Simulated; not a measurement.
Consider the substitution at a C–Si bond: `C[Si](C)(F)F` + `[NH2][GeH3]` → `C[NH][GeH3]` + `C[SiH](F)F`.

Program: an electronic-structure code. Geometries: PBE0-D4/def2-TZVP. ΔE: electronic, gas phase. CCSD(T)/CBS is the MP2 limit (def2-TZVPP, def2-QZVPP) plus CCSD(T) − MP2 in def2-TZVPP, frozen cores. Functionals use def2-TZVPP. B3LYP here is the variant with VWN-RPA as its local correlation; programs differ in this. For Ge outer-core shells are correlated without core-valence functions, which leaves a few kJ/mol of doubt a bond. Scalar relativity is left out up to krypton.

`C[Si](C)(F)F`:

Cartesian coordinates in Å:
```
C -1.410 0.647 -0.380
Si -0.026 -0.008 0.649
C 1.436 -0.639 -0.281
F 0.459 1.141 1.645
F -0.588 -1.179 1.576
H -1.802 -0.127 -1.043
H -1.074 1.485 -0.995
H -2.227 0.997 0.255
H 1.152 -1.462 -0.941
H 2.201 -1.005 0.408
H 1.879 0.150 -0.893
```

`[NH2][GeH3]`:

Cartesian coordinates in Å:
```
N -0.204 0.640 -0.948
Ge -0.057 -0.379 0.580
H 0.242 1.545 -0.876
H 0.151 0.182 -1.776
H -0.823 -1.685 0.319
H 1.396 -0.727 0.984
H -0.706 0.424 1.717
```

`C[NH][GeH3]`:

Z-matrix (Å, degrees):
```
C
N 1 1.450
H 1 1.100 2 114.8
H 1 1.094 2 110.2 3 121.9
H 1 1.094 2 109.5 3 -120.8
Ge 2 1.838 1 118.0 3 67.0
H 2 1.010 1 111.6 3 -66.0
H 6 1.549 2 113.3 1 -56.3
H 6 1.536 2 107.2 1 -177.3
H 6 1.537 2 107.0 1 63.0
```

`C[SiH](F)F`:

```xyz
8

C     0.874   -0.462    0.018
Si   -0.736    0.425   -0.054
F    -1.025    1.133    1.342
F    -1.915   -0.615   -0.294
H     0.870   -1.208    0.815
H     1.690    0.240    0.207
H     1.073   -0.971   -0.928
H    -0.830    1.458   -1.106
```

```tsv
level	ΔE (eV)
revPBE-D4	0.97
B3LYP-D4	0.97
ωB97M-V	1.02
PBE-QIDH	1.00
CCSD/def2-TZVPP	0.97
CCSD(T)/def2-TZVPP	0.97
MP2/CBS(def2)	1.01
CCSD/CBS(def2)	0.98
```

Q: What does CCSD(T)/CBS give? (Estimate.)

A: the program gave: +0.99 eV. The listed levels differ from it by -0.02, -0.02, 0.03, 0.01, -0.02, -0.02, 0.02, -0.01 eV.

Largest T1 diagnostic among the species: 0.011.

In def2-TZVPP, CCSD(T) changes the Hartree–Fock value by +0.06 eV (the triples alone add +0.00 eV) and MP2 changes it by +0.08 eV. At CCSD(T), def2-SVP lies −0.18 eV from the extrapolated value and def2-TZVPP −0.01 eV.

CCSD(T)/CBS has its own doubt, a few kJ/mol and more with outer-core shells, so smaller differences from it don't rank the levels.

Wall times of runs on species here (7 to 11 atoms): revPBE-D4/def2-TZVPP single point (4 runs), 1.1 to 2.8 s each; PBE0-D4/def2-TZVPP single point (4 runs), 1.4 to 4 s each; B3LYP-D4/def2-TZVPP single point (4 runs), 1.9 to 6.5 s each; wB97M-V/def2-TZVPP single point (4 runs), 6 to 19 s each; PBE0-D4/def2-TZVP relaxation (4 runs), 9 to 31 s each; PBE0-D4/def2-TZVP vibrational analysis (4 runs), 38 s to 2.8 min each. They ran on 2 to 4 threads of AMD EPYC 7R13 or Arm Neoverse V2 (where recorded). Some hosts were shared, so the times are rough. The program was a development build.
